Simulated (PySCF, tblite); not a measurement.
Isomers of C6H9ClN2Si, one GFN2-xTB conformer each. Single-point energies are computed at PBE0/pcSseg-1 (PySCF, gas phase, no added dispersion term), electronic only.

Question: Rank them by PBE0/pcSseg-1 energy, lowest first (kcal/mol).
A. `[CH3:1][NH:2][SiH2:3][c:4]1[cH:5][c:6]([Cl:7])[cH:8][cH:9][n:10]1` with C1–N2–Si3–C4 175°, N2–Si3–C4–C5 161°
B. `[NH2:1][c:2]1[cH:3][cH:4][c:5]([SiH2:6][CH2:7][Cl:8])[n:9][cH:10]1` with C4–C5–Si6–C7 -178°, C5–Si6–C7–Cl8 179°
C. `[CH2:1]=[CH:2][CH2:3][Si@H:4]([Cl:5])/[N:6]=[CH:7]\[CH2:8][C:9]#[N:10]` with C1–C2–C3–Si4 -111°, C2–C3–Si4–Cl5 -51°, C3–Si4–N6–C7 -124°, N6–C7–C8–C9 117°
D. `[NH2:1][c:2]1[cH:3][cH:4][cH:5][n:6][c:7]1[SiH2:8][CH2:9][Cl:10]` with N6–C7–Si8–C9 0°, C7–Si8–C9–Cl10 179°

Answer: A (0.0), C (1.7), B (3.9), D (4.0).

Neighbours under 2.5 kcal/mol apart (CN[SiH2]c1cc(Cl)ccn1 and C=CC[Si@H](Cl)/N=C\CC#N; C=CC[Si@H](Cl)/N=C\CC#N and Nc1ccc([SiH2]CCl)nc1; Nc1ccc([SiH2]CCl)nc1 and Nc1cccnc1[SiH2]CCl) can change places with a better method, another conformer or zero-point energy. GFN2-xTB itself gives, in the same order: 0.0, 25.8, 20.1, 19.6. Both levels put the same isomer lowest; measured from each level's own lowest isomer, the values differ by up to 24.1 kcal/mol (C=CC[Si@H](Cl)/N=C\CC#N: 25.8 against 1.7).

Which frontier levels, dipoles and rotational constants go with these structures?

```
                 SMILES  HOMO (eV, PBE0/pcSseg-1)  LUMO (eV)  dipole (D)       A, B, C (MHz)
   CN[SiH2]c1cc(Cl)ccn1                     -6.57      -1.19        0.84  2758, 433.0, 379.1
C=CC[Si@H](Cl)/N=C\CC#N                     -7.42      -1.62        1.75  1413, 474.8, 378.2
   Nc1ccc([SiH2]CCl)nc1                     -6.48      -0.80        6.35  3509, 374.4, 340.4
     Nc1cccnc1[SiH2]CCl                     -6.49      -0.98        4.83  2262, 475.3, 395.6
```

What happens when harmonic zero-point energies from GFN2-xTB frequencies are added?

| SMILES | ZPE (kcal/mol) | electronic (kcal/mol) | with ZPE (kcal/mol) |
| --- | --- | --- | --- |
| CN[SiH2]c1cc(Cl)ccn1 | 85.3 | 0.0 | 0.0 |
| C=CC[Si@H](Cl)/N=C\CC#N | 85.1 | 1.7 | 1.6 |
| Nc1ccc([SiH2]CCl)nc1 | 85.0 | 3.9 | 3.6 |
| Nc1cccnc1[SiH2]CCl | 85.1 | 4.0 | 3.8 |

The zero-point energies span 0.3 kcal/mol. The order is unchanged.

Wall-clock times with 19 atoms in the input: PBE0/pcSseg-1 NMR shielding in PySCF (4 runs), 94 s to 3 min each. They ran on one thread of Arm Neoverse N1 or Intel Xeon at 2.5 GHz. Each time covers all that its run computed. The hosts were shared with other jobs, which can slow a run.
